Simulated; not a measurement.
Problem. Species: No91+. Configuration: [Ne] 3s1. All-electron calculation, scalar-relativistic Kohn-Sham, BLYP, spin-polarised, spherical densities, finite nucleus; open shells are filled with parallel spins first (spin-orbit coupling, left out, can overturn this in heavy ions); Fermi nuclear charge, rms radius 5.9 fm (estimated from 0.836 A^(1/3) + 0.57 fm). Program: a radial shooting solver on a logarithmic mesh with Libxc functionals. Some entries of the table are withheld. Estimate them.

| orbital | occ. | eigenvalue (Ry) | <r^2> (bohr^2) | <r> (bohr) |
|---|---|---|---|---|
| 1s up | 1 | -11758.92 | 0.0001924 | (1) |
| 1s down | 1 | -11758.32 | 0.0001924 | (2) |
| 2s up | 1 | -2847.878 | (3) | 0.04816 |
| 2s down | 1 | -2847.300 | (4) | 0.04815 |
| 2p up | 3 | -2411.426 | (5) | 0.04616 |
| 2p down | 3 | -2410.866 | (6) | 0.04615 |
| 3s up | 1 | -1163.093 | 0.01584 | 0.1176 |
| 3s down | 0 | -1160.252 | 0.01587 | 0.1177 |

Solution. 
(1) 1s up <r> (bohr): 0.01160
(2) 1s down <r> (bohr): 0.01160
(3) 2s up <r^2> (bohr^2): 0.002771
(4) 2s down <r^2> (bohr^2): 0.002770
(5) 2p up <r^2> (bohr^2): 0.002611
(6) 2p down <r^2> (bohr^2): 0.002609

Timing: the run behind this needed 0.13 s of wall time on one thread (processor not recorded).
